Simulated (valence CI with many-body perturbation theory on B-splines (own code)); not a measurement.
Values are calculated unless marked as measured or tabulated.
## Sensitivity of CI+MBPT for Rf XCI

Level of theory: relativistic CI+MBPT: four valence electrons over a frozen Dirac-Fock core [Ne], radial functions for each j: 6 s, 6 p, 5 d, 3 f, 1 g, with the one-electron correlation potential Σ1, the two-electron term Σ2, the three-electron term Σ3, Breit, model QED; selected CI, second order for the rest, scaled by the run's own slope (own B-spline code, finite nucleus).

The last digits are not significant, and no measured levels were compared; by estimate large intervals hold to a few tenths of a per cent, small ones and those within an open d or f shell to about a per cent.

The reference run has the lowest level (3s^2 3p1/2^2) J=0 and an ionisation energy of 15753.9 eV. Its largest variational space holds 9990 state functions.

Levels are named by their leading jj configuration (3d3/2^4 stands for four electrons in 3d with j = 3/2), which in mixed levels can hold well under half, so a name can repeat and another be missing.

Changed runs:
A. Davidson tolerance 2e-05 → 0.0003
B. three-electron term on → off
C. scale of Σ1 1 → 0; scale of Σ2 1 → 0; three-electron term on → off; shift of the energy in Σ1 (hartree) 0 → 49.089
D. correlating orbitals by l 3 3 3 2 1 → 2 2 1 1 0; natural orbitals for correlation on → off (bad on purpose)

Excitation energies of the reference run in eV, and shifts in cm⁻¹:

```csv
Level,Reference,A,B,C,D
(3s^2 3p1/2 3p3/2) J=1,1966.6,0,+52,-7559,-2916
(3s^2 3p1/2 3p3/2) J=2,1979.1,0,+232,-7086,-2516
(3s 3p1/2^2 3p3/2) J=2,2268.9,0,-584,-3478,-3226
(3s 3p1/2^2 3p3/2) J=1,2301.0,0,+61,-1337,-2468
(3s^2 3p1/2 3d3/2) J=2,2306.0,0,+1107,-891,-2701
(3s^2 3p1/2 3d3/2) J=1,2390.4,0,+1856,+7306,-1138
(3s 3p1/2^2 3d3/2) J=1,2616.3,0,+831,+4164,-2788
(3s 3p1/2^2 3d3/2) J=2,2628.8,0,+1128,+4743,-2529
(3s^2 3p1/2 3d5/2) J=2,2726.5,0,+1854,-641,-3010
(3s^2 3p1/2 3d5/2) J=3,2730.7,0,+2013,-1342,-2368
(3s 3p1/2^2 3d5/2) J=3,3029.8,0,+1497,+3761,-3153
(3s 3p1/2^2 3d5/2) J=2,3053.1,0,+2055,+4478,-2199
Ionisation energy (eV),15753.9,0,+0.37,-1.7,-1.0
```

No effect on these energies: A.

Cost: 4 timed runs behind this took 7.4 to 11 s of wall time each, on one thread of Arm Neoverse V2. The hosts were shared with other jobs, which can slow a run.
